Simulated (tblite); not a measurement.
CH15GeNSi4.
Atom-mapped SMILES: `[CH3:1][Si@@H:2]([NH:3][SiH3:4])[GeH2:5][SiH2:6][SiH3:7]` (hydrogens: H8, H9, H10 on C1; H11 on Si2; H12 on N3; H13, H14, H15 on Si4; H16, H17 on Ge5; H18, H19 on Si6; H20, H21, H22 on Si7)

Computed with GFN2-xTB (tblite), gas phase: L-BFGS steps from a force-field or distance-geometry start until the largest atomic force falls under 0.01 eV/Å.

Step 1: E = -587.0364 eV
```
atom  x, y, z in Å  |  force x, y, z in eV/Å
C1     -0.5260   -2.3828    0.9021    0.029  -0.011  -0.085
Si2     0.7137   -0.9653    0.9628    0.170  -0.014   0.032
N3      1.4238   -0.7204   -0.6416    0.745   0.141   0.932
Si4     2.7833    0.4080   -0.5126   -0.069  -0.131  -0.085
Ge5    -0.3746    0.9415    1.6987    0.111   0.161  -0.085
Si6    -1.2563    2.0425   -0.1383    0.123   0.434   0.266
Si7    -2.4081    0.5645   -1.3995   -0.174  -0.186  -0.183
H8     -0.9457   -2.5296    1.9039    0.082  -0.064  -0.460
H9     -1.3251   -2.1239    0.2017    0.101  -0.299   0.244
H10    -0.0270   -3.2944    0.5718   -0.361   0.026   0.103
H11     1.7694   -1.3359    1.9258    0.052  -0.143   0.023
H12     1.7739   -1.6194   -0.9729   -0.274   0.355  -0.198
H13     3.7707   -0.1501    0.4405   -0.084   0.167  -0.172
H14     3.4211    0.5785   -1.8209   -0.163  -0.145   0.013
H15     2.3236    1.7173   -0.0139   -0.066  -0.301  -0.074
H16    -1.5034    0.5565    2.6866    0.499   0.239  -0.052
H17     0.6356    1.8745    2.4000   -0.409  -0.280   0.198
H18    -0.1640    2.5876   -0.9476    0.006   0.216   0.065
H19    -2.1473    3.1144    0.3084    0.045   0.258  -0.057
H20    -3.4336   -0.0627   -0.5574   -0.074  -0.117  -0.187
H21    -3.0295    1.2751   -2.5150   -0.133  -0.201  -0.110
H22    -1.4849   -0.4565   -1.8929   -0.156  -0.105  -0.126
```

Step 2: E = -587.1291 eV
```
atom  x, y, z in Å  |  force x, y, z in eV/Å
C1     -0.5288   -2.3862    0.8995    0.487   0.320  -0.129
Si2     0.7220   -0.9639    0.9628   -0.169  -0.166   0.387
N3      1.4518   -0.7181   -0.6092    0.176   0.127   0.516
Si4     2.7794    0.4026   -0.5157    0.389   0.206   0.006
Ge5    -0.3710    0.9475    1.6959    0.125   0.003  -0.126
Si6    -1.2504    2.0602   -0.1270   -0.131  -0.028  -0.117
Si7    -2.4159    0.5556   -1.4080    0.127   0.207   0.155
H8     -0.9419   -2.5315    1.8857   -0.100  -0.095   0.065
H9     -1.3197   -2.1347    0.2116   -0.245  -0.131  -0.104
H10    -0.0401   -3.2921    0.5758   -0.136  -0.267  -0.030
H11     1.7710   -1.3408    1.9263    0.073  -0.153   0.080
H12     1.7631   -1.6040   -0.9787   -0.128   0.017  -0.298
H13     3.7677   -0.1444    0.4345    0.019   0.145  -0.106
H14     3.4156    0.5735   -1.8204   -0.146  -0.143  -0.060
H15     2.3214    1.7068   -0.0165   -0.100  -0.214  -0.052
H16    -1.4862    0.5647    2.6848    0.417   0.206  -0.018
H17     0.6212    1.8647    2.4066   -0.276  -0.172   0.258
H18    -0.1642    2.5948   -0.9452    0.052   0.243   0.037
H19    -2.1453    3.1227    0.3062   -0.039   0.365  -0.003
H20    -3.4358   -0.0665   -0.5640   -0.128  -0.154  -0.142
H21    -3.0338    1.2680   -2.5183   -0.161  -0.163  -0.170
H22    -1.4906   -0.4597   -1.8970   -0.106  -0.153  -0.148
```

Problem. Estimate the geometry and energy of step 3. (The exact step hangs on the optimiser's Hessian estimate; all steps are aligned on step 2, rigid shifts and turns removed.)

Solution. E = -587.1833 eV, largest force 0.590 eV/Å
```
atom  x, y, z in Å  |  force x, y, z in eV/Å
C1     -0.5234   -2.3839    0.8956    0.394   0.273  -0.091
Si2     0.7249   -0.9650    0.9700   -0.200  -0.159   0.502
N3      1.4724   -0.7163   -0.5809   -0.088   0.037   0.212
Si4     2.7843    0.4033   -0.5174    0.509   0.294   0.051
Ge5    -0.3665    0.9511    1.6917    0.102  -0.077  -0.157
Si6    -1.2486    2.0714   -0.1217   -0.227  -0.171  -0.274
Si7    -2.4191    0.5532   -1.4112    0.222   0.323   0.245
H8     -0.9410   -2.5341    1.8754   -0.124  -0.074   0.230
H9     -1.3205   -2.1436    0.2160   -0.300  -0.033  -0.220
H10    -0.0504   -3.2953    0.5778    0.006  -0.354  -0.096
H11     1.7733   -1.3466    1.9281    0.089  -0.162   0.144
H12     1.7536   -1.5928   -0.9871   -0.095  -0.064  -0.294
H13     3.7664   -0.1383    0.4290    0.157   0.112  -0.011
H14     3.4096    0.5679   -1.8213   -0.100  -0.127  -0.162
H15     2.3183    1.6967   -0.0189   -0.129  -0.079  -0.015
H16    -1.4681    0.5735    2.6833    0.321   0.170   0.020
H17     0.6075    1.8556    2.4153   -0.155  -0.074   0.299
H18    -0.1635    2.6035   -0.9429    0.053   0.242   0.033
H19    -2.1447    3.1341    0.3047   -0.049   0.369   0.011
H20    -3.4394   -0.0715   -0.5707   -0.130  -0.152  -0.126
H21    -3.0392    1.2607   -2.5233   -0.154  -0.153  -0.166
H22    -1.4960   -0.4643   -1.9021   -0.100  -0.139  -0.137
```

The energy changes by -0.0542 eV. The first-order estimate −F·Δx gives -0.0693 eV and the mean of the old and new forces, exact on a quadratic surface, -0.0543 eV. The step makes an angle of 44° with the force vector and moves no atom by more than 0.035 Å.

The cost below is that of the whole relaxation. Time: 2.7 s of wall time. Hardware: an Arm Neoverse N1 with one thread, shared host.
